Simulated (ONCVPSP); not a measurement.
# Lr (Z = 103), ONCV: configuration errors across variants

```json
{
 "Element": "Lr (Z = 103)",
 "Generator": "ONCVPSP 4.0.1",
 "Type": "optimised norm-conserving Vanderbilt (ONCV)",
 "Functional": "LDA (Perdew-Zunger)",
 "Relativity": "scalar-relativistic",
 "Frozen core": "[Xe] 4f14 5d10 6s2",
 "Valence charge": "23",
 "Reference configuration": "5f14 6p6 7s2 7p1",
 "Partial waves": "7s: rc 2.85 bohr, ncon 4, nbas 8, qcut 2.4 1/bohr, 2 projectors, debl 1.8 Ha; 6p+7p: rc 2.10 bohr, ncon 3, nbas 6, qcut 5.7 1/bohr, 2 projectors; d scattering state at 0.06 Ha: rc 2.30 bohr, ncon 4, nbas 7, qcut 3.7 1/bohr, 1 projector; 5f: rc 1.15 bohr, ncon 4, nbas 8, qcut 15.5 1/bohr, local",
 "Local potential": "the f channel",
 "Core correction": "Teter function, fcfact 2.5, rcfact 1.15"
}
```

In the d channel the program set the typed energies aside and used 0.050 Ha.

All-electron excitation energies from the reference (eV): (1) 5f14 6p6 7s2 7p0 3.985; (2) 5f14 6p6 7s1 7p0 19.158; (3) 5f14 6p6 7s2 7p0.5 1.479.

4 further variants failed, have other tests or too few solved ones, and are left out.

A true bound ghost makes a file unfit for plane-wave use even where its test errors are small: the radial tests pick states by their node count and pass the ghost by.

Errors AE − PS in meV (a dash: test not solved or not reliable):

| change | (1) | (2) | (3) | bound ghosts | GHOST(+) flags above zero |
| --- | --- | --- | --- | --- | --- |
| base | -2.8 | -11 | -0.9 | s, p, d | none |
| s: qcut 1.9; p: qcut 4.4; d: qcut 2.9; f: qcut 12 | -2.7 | -12 | -0.9 | s, p, d | none |
| s: qcut 2.2; p: qcut 5.1; d: qcut 3.3; f: qcut 13.9 | -2.8 | -11 | -0.9 | s, p, d | none |
| p: qcut 5.6; f: qcut 15.4 | -2.8 | -11 | -0.9 | s, p, d | none |

Question: Give the same row for: s: qcut 1.6; p: qcut 3.7; d: qcut 2.4; f: qcut 10.1.

Answer: -2.6, -12, -0.9; bound ghosts: s; GHOST(+) flags above zero: s, p, d.

Timing: 4 timed runs behind this needed 5.2 to 5.4 s of wall time each, on one thread (processor not recorded).
